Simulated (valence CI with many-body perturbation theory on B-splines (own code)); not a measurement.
**Which ion has this spectrum?**

A relativistic CI+MBPT calculation for an atom or ion with 6 electrons gives these levels (Ry):

```tsv
J	Parity	E	g
0	even	0.00	
1	even	424.24	1.44
2	even	425.31	1.09
2	odd	461.04	1.44
1	odd	470.92	1.10
2	even	854.54	1.26
0	even	861.77	
2	odd	882.95	1.52
3	odd	886.21	1.26
0	odd	894.78	
1	odd	897.19	1.28
2	odd	897.34	1.01
1	odd	897.91	1.24
2	even	936.25	1.27
```

The energies are calculated, and their last digits are not significant.

Question: Which is it?
A. Es93+
B. Md95+
C. Fm94+
D. Cm90+

Answer: A. Es93+, ground level (2s^2 2p1/2^2) J=0.

Cost: the run behind this needed 3.3 min (wall time) on one thread of Arm Neoverse V2. The host was shared with other jobs.
